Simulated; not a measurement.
Cr23+, 1 electrons, occupied as 1s0.5 2p0.5 (fractional occupations, a model configuration).

All-electron calculation, non-relativistic Kohn-Sham, Wu-Cohen GGA, spin-polarised, spherical densities, point nucleus; open shells are filled with parallel spins first. Program: a radial shooting solver on a logarithmic mesh with Libxc functionals.

Energy parts (Ry):
total: -360.30313
kinetic: 360.29622
electron-nucleus: -720.28853
Hartree: 7.72956
exchange-correlation: -8.04037

Orbitals (lengths in bohr, moments of r in powers of bohr; <r^-3> diverges for s and p1/2):
orbital  occ.  eigenvalue (Ry)  <r^-3>
1s up     0.5        -570.8480       -
2s up       0        -139.4990       -
2p up     0.5        -138.7619   564.4
3p up       0        -60.79095   165.8
3d up       0        -60.57485   32.60

The highest occupied level is 2p up at -1888.0 eV. The configuration is held as typed, so some empty levels lie below it. Spin moment in Bohr magnetons: 1. The density falls to 0.001 e/bohr^3 at r = 0.65 bohr.

Cost: the calculation behind this took 0.04 s on one thread (processor not recorded).
